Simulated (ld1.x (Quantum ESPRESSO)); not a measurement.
**What one change does to a pseudopotential (U, TM)**

uranium, norm-conserving Troullier–Martins (Kleinman–Bylander form), made with ld1.x (Quantum ESPRESSO) 7.5 (PBEsol, scalar-relativistic). Core [Xe] 4f14 5d10 6s2, reference 5f3 6p6 6d1 7s2 7p0. Waves: 6p (bound): rc 1.75 bohr; 6d (bound): rc 2.35 bohr; 5f (bound): rc 1.95 bohr; 7s (bound): rc 3.35 bohr. Local part: the s channel. Core correction: Bessel-smoothed model core, default radius (core density twice the valence density).

Change: all radii but the core radius scaled by about 1.13 (s 3.78, p 1.96, d 2.64, f 2.20 bohr).

Cutoffs: the cutoffs (Ry, on a coarse ladder) from which the occupation-weighted sum of valence levels, in a spherical-Bessel basis at the reference potential, stays within 10 and 1 mRy of its value at 400 Ry; they do not see the model core or the augmentation charge, which bear on the density cutoff. Errors are all-electron minus pseudo energies relative to the spin-unpolarised reference configuration.

Task: What does the change do?

Result: The potential gets softer (80 Ry and 90 Ry → 70 Ry and 80 Ry); of the 7 tests that both files solve, the error grows in 0 and shrinks in 1 by more than 15 % and 0.3 meV (median size 228.8 → 160.1 meV); neither file shows a bound ghost. A larger radius leaves more room for a smooth pseudo-wave, so fewer plane waves are needed.

| quantity | base | changed |
| --- | --- | --- |
| cutoff, loose | 80 Ry | 70 Ry |
| cutoff, tight | 90 Ry | 80 Ry |
| loose cutoff by channel (10 mRy a level) | p 25 Ry, d 8 Ry, f 70 Ry, s 6 Ry | p 25 Ry, d 8 Ry, f 60 Ry, s 6 Ry |
| bound ghosts | none | none |
| error for 5f3 6p6 6d1 7s1 7p0, meV [ΔE 6.75 eV] | -7.6 | -7.3 |
| error for 5f3 6p6 6d1 7s0 7p0, meV [ΔE 18.78 eV] | -39 | -40 |
| error for 5f3 6p6 6d0 7s0 7p0, meV [ΔE 36.89 eV] | -58 | -64 |
| error for 5f4 6p6 6d0 7s1 7p0, meV [ΔE 6.13 eV] | -382 | -330 |
| error for 5f3 6p6 6d1 7s0 7p1, meV [ΔE 10.79 eV] | -499 | -495 |
| error for 5f2 6p6 6d2 7s2 7p0, meV [ΔE 2.16 eV] | -229 | -160 |
| error for 5f3 6p6 6d1 7s1 7p1, meV [ΔE 3.23 eV] | -282 | -279 |

Two timed runs behind this took 2 s of wall time each, on one thread (processor not recorded).
